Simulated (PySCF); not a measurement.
PySCF input (M06-L/def2-TZVPD):

```python
from pyscf import gto, scf, dft

mol = gto.M(
    atom='''
    Sn   -0.00000000   -0.00000000   -0.60735660
    Cl    0.00000000    0.00000000    1.78634293
    ''',
    basis='def2-tzvpd',
    ecp='def2-tzvp',
    charge=0,
    spin=1,
    symmetry='C2v',
    verbose=4,
)

mf = dft.UKS(mol, xc='m06l').density_fit(auxbasis='def2-universal-jkfit')
mf.grids.level = 4
mf.conv_tol = 1e-9
mf.max_cycle = 100
mf.max_memory = 1500
mf.kernel()
if not mf.converged:
    mf = mf.newton()
    mf.kernel(mf.make_rdm1())
mf.analyze()
```

Output:

```
ECP def2-tzvp not found for  Cl
PySCF version 2.14.0

[INPUT] verbose = 4
[INPUT] num. atoms = 2
[INPUT] num. electrons = 39
[INPUT] charge = 0
[INPUT] spin (= nelec alpha-beta = 2S) = 1
[INPUT] symmetry C2v subgroup None
[INPUT] Mole.unit = angstrom
[INPUT] Symbol           X                Y                Z      unit          X                Y                Z       unit  Magmom
[INPUT]  1 Sn     0.000000000000   0.000000000000  -0.607356600000 AA    0.000000000000   0.000000000000  -1.147737633947 Bohr   0.0
[INPUT]  2 Cl     0.000000000000   0.000000000000   1.786342930000 AA    0.000000000000   0.000000000000   3.375698902253 Bohr   0.0

nuclear repulsion = 82.6805012089717
point group symmetry = Coov, use subgroup C2v
symmetry origin: [ 0.00000000e+00  0.00000000e+00 -5.35892487e-09]
symmetry axis x: [1. 0. 0.]
symmetry axis y: [0. 1. 0.]
symmetry axis z: [0. 0. 1.]
num. orbitals of irrep A1 = 44
num. orbitals of irrep A2 = 10
num. orbitals of irrep B1 = 24
num. orbitals of irrep B2 = 24
number of shells = 34
number of NR pGTOs = 169
number of NR cGTOs = 102
basis = def2-tzvpd
ecp = def2-tzvp

******** <class 'pyscf.df.df_jk.DFSymAdaptedUKS'> ********
method = DFSymAdaptedUKS
initial guess = minao
damping factor = 0
level_shift factor = 0
DIIS = <class 'pyscf.scf.diis.CDIIS'>
diis_start_cycle = 1
diis_space = 8
diis_damp = 0
SCF conv_tol = 1e-09
SCF conv_tol_grad = None
SCF max_cycles = 100
direct_scf = False
number electrons alpha = 20  beta = 19
XC library pyscf.dft.libxc version 7.1.2
    S. Lehtola, C. Steigemann, M. J. T. Oliveira, and M. A. L. Marques,  SoftwareX 7, 1–5 (2018)
XC functionals = m06l
    Y. Zhao and D. G. Truhlar,  J. Chem. Phys. 125, 194101 (2006)
    Y. Zhao and D. G. Truhlar,  J. Chem. Phys. 125, 194101 (2006)
    Y. Zhao and D. G. Truhlar,  Theor. Chem. Acc. 120, 215 (2008)
radial grids:
    Treutler-Ahlrichs [JCP 102, 346 (1995); DOI:10.1063/1.469408] (M4) radial grids

becke partition: Becke, JCP 88, 2547 (1988); DOI:10.1063/1.454033
pruning grids: <function nwchem_prune>
grids dens level: 4
symmetrized grids: C2v
atomic radii adjust function: <function treutler_atomic_radii_adjust>
small_rho_cutoff = 0
Freeze 0 electrons in irreps []
[...]
beta  HOMO (B2) = -0.282709161157273  LUMO (B1) = -0.126455284630947
  HOMO = -0.144612912988  LUMO = -0.13301216565  gap/eV = 0.31567
Extra cycle  E= -674.69645463218  delta_E= -1.36e-12  |g|= 6.35e-07  |ddm|= 3.9e-06
converged SCF energy = -674.69645463218  <S^2> = 0.7521243  2S+1 = 2.0021232
**** SCF Summaries ****
Total Energy =                        -674.696454632180121
Nuclear Repulsion Energy =              82.680501208971705
One-electron Energy =                -1177.283560470448492
Two-electron Energy =                  419.906604629296680
Two-electron Coulomb Energy =          466.408606265446622
DFT Exchange-Correlation Energy =      -46.502001636149934
HOMO-LUMO gap [eV] =                     0.315672413945753
Wave-function symmetry = B2
alpha occupancy for each irrep:     A1   A2   B1   B2
                                    10    1    4    5
beta  occupancy for each irrep:     A1   A2   B1   B2
                                    10    1    4    4
**** MO energy ****
alpha MO #1 (A1 #1), energy= -101.148339934354 occ= 1
alpha MO #2 (A1 #2), energy= -9.37821166272862 occ= 1
alpha MO #3 (A1 #3), energy= -7.08252857890575 occ= 1
alpha MO #4 (B1 #1), energy= -7.07989436090524 occ= 1
alpha MO #5 (B2 #1), energy= -7.07889134259903 occ= 1
alpha MO #6 (A1 #4), energy= -5.03358634443308 occ= 1
alpha MO #7 (B1 #2), energy= -3.39330905175773 occ= 1
alpha MO #8 (A1 #5), energy= -3.38497315451296 occ= 1
alpha MO #9 (B2 #2), energy= -3.38022603827827 occ= 1
alpha MO #10 (A1 #6), energy= -0.994893881882579 occ= 1
alpha MO #11 (B1 #3), energy= -0.992499803543648 occ= 1
alpha MO #12 (A2 #1), energy= -0.990082389572527 occ= 1
alpha MO #13 (A1 #7), energy= -0.984054339004588 occ= 1
alpha MO #14 (B2 #3), energy= -0.983401826646496 occ= 1
alpha MO #15 (A1 #8), energy= -0.754376999009892 occ= 1
alpha MO #16 (A1 #9), energy= -0.429110457878821 occ= 1
alpha MO #17 (A1 #10), energy= -0.292519987902395 occ= 1
alpha MO #18 (B1 #4), energy= -0.290869704812791 occ= 1
alpha MO #19 (B2 #4), energy= -0.287359051921576 occ= 1
alpha MO #20 (B2 #5), energy= -0.144612912988054 occ= 1
alpha MO #21 (B1 #5), energy= -0.133012165649651 occ= 0
alpha MO #22 (A1 #11), energy= -0.0433262254612407 occ= 0
alpha MO #23 (A1 #12), energy= 0.0119901711018357 occ= 0
alpha MO #24 (A1 #13), energy= 0.0492837886442628 occ= 0
alpha MO #25 (B1 #6), energy= 0.0568272059545789 occ= 0
alpha MO #26 (B2 #6), energy= 0.0599755502398951 occ= 0
alpha MO #27 (A2 #2), energy= 0.0625988087868947 occ= 0
alpha MO #28 (A1 #14), energy= 0.0627520659538541 occ= 0
alpha MO #29 (B1 #7), energy= 0.0803607580993155 occ= 0
alpha MO #30 (B2 #7), energy= 0.0843761105028822 occ= 0
alpha MO #31 (A1 #15), energy= 0.0876463686031488 occ= 0
alpha MO #32 (A1 #16), energy= 0.136633320392392 occ= 0
alpha MO #33 (B1 #8), energy= 0.149756774557623 occ= 0
alpha MO #34 (B2 #8), energy= 0.158888642978289 occ= 0
alpha MO #35 (A2 #3), energy= 0.201727136982623 occ= 0
alpha MO #36 (A1 #17), energy= 0.203833313887307 occ= 0
alpha MO #37 (B1 #9), energy= 0.211940646971795 occ= 0
alpha MO #38 (A1 #18), energy= 0.214706300018456 occ= 0
alpha MO #39 (B2 #9), energy= 0.215013251578975 occ= 0
alpha MO #40 (A2 #4), energy= 0.240920717228749 occ= 0
alpha MO #41 (A1 #19), energy= 0.250604668789163 occ= 0
alpha MO #42 (A1 #20), energy= 0.263416193343009 occ= 0
alpha MO #43 (B1 #10), energy= 0.330847104660979 occ= 0
alpha MO #44 (B2 #10), energy= 0.331167308647 occ= 0
alpha MO #45 (A1 #21), energy= 0.343362847720089 occ= 0
alpha MO #46 (A1 #22), energy= 0.368299465085925 occ= 0
alpha MO #47 (B1 #11), energy= 0.487809600318442 occ= 0
alpha MO #48 (B2 #11), energy= 0.493547053093587 occ= 0
alpha MO #49 (A1 #23), energy= 0.546914213037568 occ= 0
alpha MO #50 (B1 #12), energy= 0.608228620344388 occ= 0
alpha MO #51 (A2 #5), energy= 0.612419679273918 occ= 0
alpha MO #52 (A1 #24), energy= 0.612484595600231 occ= 0
alpha MO #53 (B2 #12), energy= 0.613263689366327 occ= 0
alpha MO #54 (B1 #13), energy= 0.700764099959366 occ= 0
alpha MO #55 (B2 #13), energy= 0.707320423657731 occ= 0
alpha MO #56 (B1 #14), energy= 0.712099309503695 occ= 0
alpha MO #57 (B2 #14), energy= 0.713359475398502 occ= 0
alpha MO #58 (A1 #25), energy= 0.733599813722583 occ= 0
alpha MO #59 (A2 #6), energy= 0.740002624140202 occ= 0
alpha MO #60 (A1 #26), energy= 0.740110990644045 occ= 0
alpha MO #61 (A1 #27), energy= 0.776198769918783 occ= 0
alpha MO #62 (B1 #15), energy= 0.888714531599208 occ= 0
alpha MO #63 (B2 #15), energy= 0.89306074187536 occ= 0
alpha MO #64 (A1 #28), energy= 0.971838220011207 occ= 0
alpha MO #65 (A1 #29), energy= 1.14265210021688 occ= 0
alpha MO #66 (A2 #7), energy= 1.15655782061641 occ= 0
alpha MO #67 (A1 #30), energy= 1.17215851202303 occ= 0
alpha MO #68 (B2 #16), energy= 1.19252641461014 occ= 0
alpha MO #69 (B1 #16), energy= 1.19659324989469 occ= 0
alpha MO #70 (A1 #31), energy= 1.36550447488028 occ= 0
alpha MO #71 (A1 #32), energy= 1.98596741523265 occ= 0
alpha MO #72 (A2 #8), energy= 1.98624448015059 occ= 0
alpha MO #73 (B2 #17), energy= 2.05124856330572 occ= 0
alpha MO #74 (B1 #17), energy= 2.05162593180571 occ= 0
alpha MO #75 (A1 #33), energy= 2.07126833046375 occ= 0
alpha MO #76 (A2 #9), energy= 2.10690042487035 occ= 0
alpha MO #77 (A1 #34), energy= 2.10707768113355 occ= 0
alpha MO #78 (B2 #18), energy= 2.13654674746635 occ= 0
alpha MO #79 (B1 #18), energy= 2.13656153379891 occ= 0
alpha MO #80 (B1 #19), energy= 2.15023135884332 occ= 0
alpha MO #81 (B2 #19), energy= 2.15643232994514 occ= 0
alpha MO #82 (B1 #20), energy= 2.24909069938983 occ= 0
alpha MO #83 (B2 #20), energy= 2.24925635491712 occ= 0
alpha MO #84 (A1 #35), energy= 2.30769824160093 occ= 0
alpha MO #85 (A2 #10), energy= 2.30878980016778 occ= 0
alpha MO #86 (B2 #21), energy= 2.42329806295454 occ= 0
alpha MO #87 (B1 #21), energy= 2.43030346212194 occ= 0
alpha MO #88 (A1 #36), energy= 2.46719885480043 occ= 0
alpha MO #89 (A1 #37), energy= 2.48764699902411 occ= 0
alpha MO #90 (B1 #22), energy= 2.49520700192532 occ= 0
alpha MO #91 (B2 #22), energy= 2.50295987628436 occ= 0
alpha MO #92 (A1 #38), energy= 2.64263434681565 occ= 0
alpha MO #93 (A1 #39), energy= 3.23701814921824 occ= 0
alpha MO #94 (B1 #23), energy= 10.8779178677858 occ= 0
alpha MO #95 (B2 #23), energy= 10.880839884009 occ= 0
alpha MO #96 (A1 #40), energy= 11.0924759457647 occ= 0
alpha MO #97 (A1 #41), energy= 25.2433166780789 occ= 0
alpha MO #98 (A1 #42), energy= 36.4780042865173 occ= 0
alpha MO #99 (B1 #24), energy= 36.9140225970935 occ= 0
alpha MO #100 (B2 #24), energy= 36.9143988551817 occ= 0
alpha MO #101 (A1 #43), energy= 37.039143380637 occ= 0
alpha MO #102 (A1 #44), energy= 112.081997232257 occ= 0
```
